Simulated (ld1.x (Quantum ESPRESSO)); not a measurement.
**cobalt: PAW pseudisation with PBE, scalar-relativistic reference atom.**

* Element: Co (Z = 27)
* Generator: ld1.x (Quantum ESPRESSO) 7.5
* Type: PAW
* Functional: PBE
* Relativity: scalar-relativistic
* Frozen core: [Ar]
* Valence charge: 9
* Reference configuration: 3d7 4s2 4p0
* Partial waves: 4s (bound): rcut 1.40, rcutus 1.70 bohr; 4s channel at 0.15 Ry: rcut 1.40, rcutus 1.70 bohr; 4p (bound, empty): rcut 2.20, rcutus 2.35 bohr; 4p channel at 3.65 Ry: rcut 2.20, rcutus 2.35 bohr; 3d (bound): rcut 1.35, rcutus 1.45 bohr; 3d channel at 0.55 Ry: rcut 1.35, rcutus 1.45 bohr
* Local potential: all-electron potential smoothed inside 2.30 bohr (lloc = -2)
* Core correction: Bessel-smoothed model core inside 1.30 bohr
* Augmentation charge: BG, radius 1.15 bohr

All-electron outer shells of the reference configuration (PBE, scalar-relativistic, ld1.x):

```csv
shell,level (eV),outermost node (bohr),outermost maximum (bohr)
3s,-102.40,0.31,0.66
3p,-65.64,0.28,0.68
3d,-8.20,–,0.66
4s,-5.47,0.96,2.32
4p,-1.28,1.05,3.25
```

Question: Does this generation succeed?

Answer: No. ld1.x (Quantum ESPRESSO) 7.5 stopped with "run_pseudo: Errors in PS-KS equation": the pseudo-atom solver did not find the valence states with the expected number of nodes, which is the usual sign of a ghost state. Before that it printed "Warning: n=1, l=0 expected 0 nodes, found 1".

The calculation behind this lasted 0.62 s of wall time on one thread (processor not recorded).
